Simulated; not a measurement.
Gas-phase electronic energies from the program, PBE0-D4/def2-TZVP geometries. CBS: MP2 limit from def2 TZ/QZ plus the TZ coupled-cluster correction, frozen cores. DFT in def2-TZVPP. B3LYP here is the variant with VWN-RPA as its local correlation; programs differ in this. def2 core potentials past Kr. For Se, Sn outer-core shells are correlated without core-valence functions, which leaves a few kJ/mol of doubt a bond. Scalar relativity is left out up to krypton. One conformer a species, not always the lowest.

`[CH3][AlH][O][SiH3]` + `[Cl][SnH2][SeH]` → `C[Se][SnH2][Cl]` + `[AlH2][O][SiH3]`  (substitution at a C–Al bond)

`[CH3][AlH][O][SiH3]`:

```xyz
11

C    -0.963   -0.321   -1.962
Al    0.263    0.776   -0.929
O     0.566    0.398    0.688
Si    0.655   -0.171    2.203
H    -1.664   -0.870   -1.328
H    -0.408   -1.061   -2.549
H    -1.537    0.278   -2.675
H     1.037    2.027   -1.512
H     1.955   -0.863    2.415
H    -0.444   -1.140    2.470
H     0.542    0.947    3.179
```

`[Cl][SnH2][SeH]`:

Z-matrix (Å, degrees):
```
Sn
Se 1 2.513
Cl 1 2.334 2 109.4
H 1 1.698 2 108.0 3 -115.5
H 1 1.700 2 111.5 3 116.0
H 2 1.469 1 91.5 3 -77.0
```

`C[Se][SnH2][Cl]`:

```xyz
9

C    -1.657    0.137   -0.314
Se   -0.147    0.477   -1.517
Sn    1.638   -0.230    0.085
Cl    1.441    1.120    1.988
H    -2.547    0.454   -0.856
H    -1.552    0.728    0.593
H    -1.732   -0.923   -0.081
H     1.379   -1.807    0.679
H     3.178    0.045   -0.579
```

`[AlH2][O][SiH3]`:

```xyz
8

Al    1.627    0.394   -0.832
O     0.171    0.027   -0.076
Si   -1.248   -0.304    0.639
H     2.429   -0.786   -1.507
H     2.109    1.898   -0.821
H    -1.029   -0.624    2.075
H    -1.898   -1.470   -0.019
H    -2.162    0.865    0.541
```

Question: Is it downhill or uphill in electronic energy at CCSD(T)/CBS, and by how much? (Best estimate.)

Answer: Computed: Uphill: ΔE = +0.53 eV.

Question: What do these levels give: PBE0-D4, B3LYP-D4, r2SCAN, LC-ωPBE, HF/CBS(def2), CCSD/CBS(def2)? (Estimate.)

Answer: the program gave: PBE0-D4 0.56, B3LYP-D4 0.53, r2SCAN 0.60, LC-ωPBE 0.61, HF/CBS(def2) 0.53, CCSD/CBS(def2) 0.54 eV.

Largest T1 diagnostic among the species: 0.012.

Leaving LDA and LC-ωPBE aside and taking each functional with its dispersion term where it has one, the values, not all of them listed here, spread over 0.10 eV, from revPBE-D4 to r2SCAN-D4. LDA lies +0.04 eV from PBE without D4. The D4 term adds −0.05 eV with B3LYP and −0.03 eV with PBE0; it sums over pairs of atoms, weighted by their polarisabilities, and B3LYP, whose exchange is more repulsive, gets the larger term.

Wall times of runs on species here (6 to 11 atoms): LC-wPBE/def2-TZVPP single point, 0.85 s on 4 threads; PBE-D4/def2-TZVPP single point (4 runs), 0.85 to 4.4 s each on 2 to 4 threads; PBE0-D4/def2-TZVPP single point (4 runs), 0.8 to 6 s each on 2 to 4 threads; B3LYP-D4/def2-TZVPP single point (4 runs), 1.1 to 9 s each on 2 to 4 threads; PBE0-D4/def2-TZVP relaxation (4 runs), 3.8 to 36 s each on 2 to 4 threads; PBE0-D4/def2-TZVP vibrational analysis (4 runs), 22 s to 3.6 min each on 2 to 4 threads. They ran on Arm Neoverse V2 or Intel Xeon 6975P-C (where recorded). Some hosts were shared, and the program was a development build.
